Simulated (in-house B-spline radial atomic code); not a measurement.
Configurations of Rn+, with energies counted from [Xe] 4f14 5d10 6s2 6p5. All numbers are computed (Dirac-Hartree-Fock, average of configuration; Fermi nucleus of rms radius 5.6915 fm) with a radial B-spline atomic code at the basis-set limit, not measured. Energies include first-order Breit, QED and recoil terms.

Occupations are held fixed; configurations that lie above the ionisation limit could autoionise.

```
                         configuration  E - E(ref) (eV)  highest orbital  its <r> (bohr)
            [Xe] 4f14 5d10 6s2 6p4 7s1           11.004            7s1/2           4.847
            [Xe] 4f14 5d10 6s2 6p4 8g1            18.93            8g7/2           42.97
            [Xe] 4f14 5d10 5g1 6s1 6p5           34.504            5g7/2           13.74
             [Xe] 4f14 5d9 5f1 6s2 6p5           59.313            5f5/2            8.08
             [Xe] 4f14 5d9 6s2 6p5 8f1           61.676            8f5/2           30.89
            [Xe] 4f13 5d10 6s2 6p5 6d1           235.27            6d5/2           4.095
[Kr] 4d9 4f14 5s2 5p6 5d10 6s2 6p5 7s1           555.04            7s1/2           4.709
[Kr] 4d9 4f14 5s2 5p6 5d10 6s2 6p5 9g1           563.41            9g7/2           55.71
```

(1) Order these further configurations by energy, lowest first.
A. [Xe] 4f14 5d9 6s2 6p5 6g1
B. [Xe] 4f14 5d10 6s1 6p5 8d1
C. [Kr] 4d9 4f14 5s2 5p6 5d10 6s2 6p5 10s1
D. [Xe] 4f14 5d10 6s1 6p5 8f1
E. [Xe] 4f14 5d9 6s2 6p6

(2) How far above the reference does [Xe] 4f14 5d10 6s2 6p4 8d1 lie?

(3) How far above the reference does [Xe] 4f14 5d9 6s2 6p5 10f1 lie?

(4) How far above the reference does [Kr] 4d9 4f14 5s2 5p6 5d10 6s2 6p5 7g1 lie?

Answers

(1) B (34.349 eV), D (35.507 eV), E (41.68 eV), A (61.346 eV), C (562.3 eV).

(2) 17.475 eV; its least bound orbital is 8d5/2 with <r> = 16.44 bohr.

(3) 62.148 eV; its least bound orbital is 10f5/2 with <r> = 53.96 bohr.

(4) 562.97 eV; its least bound orbital is 7g7/2 with <r> = 31.72 bohr.

Timing: 17 timed runs behind this needed 1.6 to 9.9 s of wall time each (median 3.7 s), on one thread (processor not recorded).
